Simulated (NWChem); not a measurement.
```json
[
 {"": "A", "SMILES": "[CH3][Al]([F])[Cl]", "formula": "CH3AlClF", "geometry optimised at": "PBE0/def2-SVP"},
 {"": "B", "SMILES": "CBC", "formula": "C2H7B", "geometry optimised at": "PBE0/def2-SVP"},
 {"": "C", "SMILES": "[CH3][SbH][CH3]", "formula": "C2H7Sb", "geometry optimised at": "PBE0/def2-SVP"},
 {"": "D", "SMILES": "[CH3][AlH][CH3]", "formula": "C2H7Al", "geometry optimised at": "PBE0/def2-SVP"}
]
```

Rank by static isotropic polarisability, lowest first, as NWChem gives it at B3LYP/def2-SVPD; def2 core potentials past Kr.

B (42.5 bohr³), A (50.3 bohr³), D (55.4 bohr³), C (72.8 bohr³)
